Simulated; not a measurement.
Hs+, 107 electrons, occupied as [Rn] 5f14 6d5 7s2. Calculated with a radial shooting solver on a logarithmic mesh with Libxc functionals: Dirac Kohn-Sham, BLYP, spin-unpolarised, spherical densities, point nucleus; open shells fill j = l - 1/2 first.

Unscreened Slater integrals over Kohn-Sham orbitals (eV). Large and small components are both included.

\begin{tabular}{lr}
integral & value \\ \hline
F0(6d5/2,6d5/2) & 12.038 \\
F2(6d5/2,6d5/2) & 6.2987 \\
F4(6d5/2,6d5/2) & 4.1668 \\
F0(6d5/2,6d3/2) & 12.469 \\
F2(6d5/2,6d3/2) & 6.5141 \\
G2(6d5/2,6d3/2) & 6.4830 \\
G4(6d5/2,6d3/2) & 4.2980 \\
F0(6d5/2,7s1/2) & 10.301 \\
G2(6d5/2,7s1/2) & 4.0498 \\
F0(6d5/2,5f7/2) & 15.292 \\
F2(6d5/2,5f7/2) & 4.2826 \\
F4(6d5/2,5f7/2) & 2.0898 \\
G1(6d5/2,5f7/2) & 1.5632 \\
G3(6d5/2,5f7/2) & 1.3444 \\
G5(6d5/2,5f7/2) & 1.0654 \\
F0(6d3/2,6d3/2) & 12.957 \\
F2(6d3/2,6d3/2) & 6.8092 \\
F0(6d3/2,7s1/2) & 10.532 \\
G2(6d3/2,7s1/2) & 3.6749 \\
F0(6d3/2,5f7/2) & 16.297 \\
F2(6d3/2,5f7/2) & 4.9195 \\
G3(6d3/2,5f7/2) & 1.6798 \\
G5(6d3/2,5f7/2) & 1.3189 \\
F0(7s1/2,7s1/2) & 9.3442 \\
F0(7s1/2,5f7/2) & 11.912 \\
G3(7s1/2,5f7/2) & 0.53159 \\
F0(5f7/2,5f7/2) & 30.211 \\
F2(5f7/2,5f7/2) & 15.279 \\
F4(5f7/2,5f7/2) & 10.126 \\
F6(5f7/2,5f7/2) & 7.4995 \\
\end{tabular}

Timing: the run behind this took 0.33 s of wall time on one thread (processor not recorded).
